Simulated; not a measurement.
```yaml
crystal:
  periodic: [false, false, false]
  atoms:
    - {symbol: O, position_ang: [5.377705, 1.078134, -0.282461]}
    - {symbol: C, position_ang: [4.843808, -0.015904, -0.457507]}
    - {symbol: C, position_ang: [3.397472, -0.216895, -0.540067]}
    - {symbol: C, position_ang: [2.509235, 0.982718, -0.371773]}
    - {symbol: C, position_ang: [1.226485, 0.688214, -0.177358]}
    - {symbol: C, position_ang: [0.591966, -0.702310, -0.614973]}
    - {symbol: C, position_ang: [-0.932790, -0.992902, -0.774861]}
    - {symbol: O, position_ang: [-1.199683, -1.849086, -1.552185]}
    - {symbol: C, position_ang: [-1.834344, -0.184705, -0.058160]}
    - {symbol: C, position_ang: [-1.531118, 0.430366, 1.206443]}
    - {symbol: C, position_ang: [-2.518675, 0.881165, 1.900460]}
    - {symbol: C, position_ang: [-3.897146, 1.336850, 1.478385]}
    - {symbol: C, position_ang: [-4.168760, 0.714556, 0.182488]}
    - {symbol: C, position_ang: [-3.092739, -0.201914, -0.518747]}
    - {symbol: C, position_ang: [1.510833, -1.825486, -0.860502]}
    - {symbol: C, position_ang: [2.892937, -1.699928, -0.510540]}
    - {symbol: H, position_ang: [5.536823, -0.940576, -0.535374]}
    - {symbol: H, position_ang: [2.854945, 1.936038, 0.014290]}
    - {symbol: H, position_ang: [0.503638, 1.469417, -0.215456]}
    - {symbol: H, position_ang: [-0.657849, 0.479809, 1.696551]}
    - {symbol: H, position_ang: [-2.376191, 1.659837, 3.001387]}
    - {symbol: H, position_ang: [-4.609419, 1.743551, 1.941902]}
    - {symbol: H, position_ang: [-5.152898, 0.583042, -0.218726]}
    - {symbol: H, position_ang: [-3.470941, -0.610622, -1.548247]}
    - {symbol: H, position_ang: [1.168254, -2.829169, -1.169848]}
    - {symbol: H, position_ang: [3.576395, -2.618489, -0.925273]}
basis:
  gaussian: {orbitals: 6-31G, final_grid: {core_spheres: 5, valence_spheres: 4, degree: 11}, nuclear_model: gaussian}
hamiltonian: {xc: {name: B3LYP}}
scf: {lower_state_search: off}
output: {forces: true}
```

```sh
$ dft run in.yaml --threads 4 --pin off --events-out ev --progress --plain --max-ram 9574MiB
```

Output, abridged:

```
Functional definition: B3LYP
2248 factors; integrals over basis functions are off by at most 2.5e-4 eV
mean field evaluation 1: about -18749.3883 eV, gradient 7.6e1 eV
mean field evaluation 2: about -18728.8470 eV, gradient 1.3e2 eV
mean field evaluation 4: about -18762.4127 eV, gradient 7.5e0 eV
mean field evaluation 8: about -18763.0676 eV, gradient 1.8e0 eV
mean field evaluation 16: about -18763.0774 eV, gradient 2.1e-3 eV
mean field -18763.07737604 eV, -689.5303754990 hartree, gradient 3.9e-6 eV, S^2 0.000000; 0 other end points of the search recorded, 0 dependent functions left out
reference -18763.07786679 eV, -689.5303935335 hartree; 55, 55 occupied and 109, 109 virtual orbitals, 2248 factors
Total energy: -18763.07786679 eV, -689.5303935335 hartree
Atom 0 at     5.377705     1.078134    -0.282461 Å, force     0.421422     1.188519     0.159106 eV/Å
Atom 1 at     4.843808    -0.015904    -0.457507 Å, force     0.913077    -1.860345    -0.206226 eV/Å
Atom 2 at     3.397472    -0.216895    -0.540067 Å, force    -0.921568    -1.978415     1.360035 eV/Å
Atom 3 at     2.509235     0.982718    -0.371773 Å, force     3.257175    -3.334265     1.286650 eV/Å
Atom 4 at     1.226485     0.688214    -0.177358 Å, force    -4.875270    -4.100652    -3.073268 eV/Å
Atom 5 at     0.591966    -0.702310    -0.614973 Å, force     2.694539     0.477882     1.105952 eV/Å
Atom 6 at    -0.932790    -0.992902    -0.774861 Å, force     5.891415     3.078651     1.708747 eV/Å
Atom 7 at    -1.199683    -1.849086    -1.552185 Å, force    -1.982472    -3.935860    -3.326276 eV/Å
Atom 8 at    -1.834344    -0.184705    -0.058160 Å, force     0.105047     0.115013     1.530926 eV/Å
Atom 9 at    -1.531118     0.430366     1.206443 Å, force    -0.514939    -2.188404    -3.592173 eV/Å
Atom 10 at    -2.518675     0.881165     1.900460 Å, force    -6.597710     8.770650     6.906592 eV/Å
Atom 11 at    -3.897146     1.336850     1.478385 Å, force     7.720306    -8.221579    -8.246413 eV/Å
Atom 12 at    -4.168760     0.714556     0.182488 Å, force     2.693471    -1.745848     1.328747 eV/Å
Atom 13 at    -3.092739    -0.201914    -0.518747 Å, force    -6.099469     3.378511    -0.888808 eV/Å
Atom 14 at     1.510833    -1.825486    -0.860502 Å, force    -0.676493     1.349682     1.777518 eV/Å
Atom 15 at     2.892937    -1.699928    -0.510540 Å, force     0.929653     2.790095    -4.112866 eV/Å
Atom 16 at     5.536823    -0.940576    -0.535374 Å, force    -1.133166     0.907834     0.013067 eV/Å
Atom 17 at     2.854945     1.936038     0.014290 Å, force     0.683980     0.083756    -0.897612 eV/Å
Atom 18 at     0.503638     1.469417    -0.215456 Å, force    -0.668206     0.746287     0.817144 eV/Å
Atom 19 at    -0.657849     0.479809     1.696551 Å, force     3.714834    -0.430387     1.020170 eV/Å
Atom 20 at    -2.376191     1.659837     3.001387 Å, force     0.554742    -3.022921    -2.907459 eV/Å
Atom 21 at    -4.609419     1.743551     1.941902 Å, force    -5.215254     3.635694     4.376389 eV/Å
Atom 22 at    -5.152898     0.583042    -0.218726 Å, force    -0.614433     0.586552    -0.397837 eV/Å
Atom 23 at    -3.470941    -0.610622    -1.548247 Å, force     1.193693     0.401640     2.324801 eV/Å
Atom 24 at     1.168254    -2.829169    -1.169848 Å, force    -0.259515     0.770803     0.209460 eV/Å
Atom 25 at     3.576395    -2.618489    -0.925273 Å, force    -1.214856     2.537108     1.723633 eV/Å
Dipole moment:    -0.730650    -0.003310     0.255802 e Å
Checks for a lower state left out: stability, starts, cluster_reference, orbital_swaps, neighbouring_geometries, increment
```

Run time 4.3 s (4 threads of Arm Neoverse V1 on a shared host).

B3LYP takes the VWN-RPA correlation.
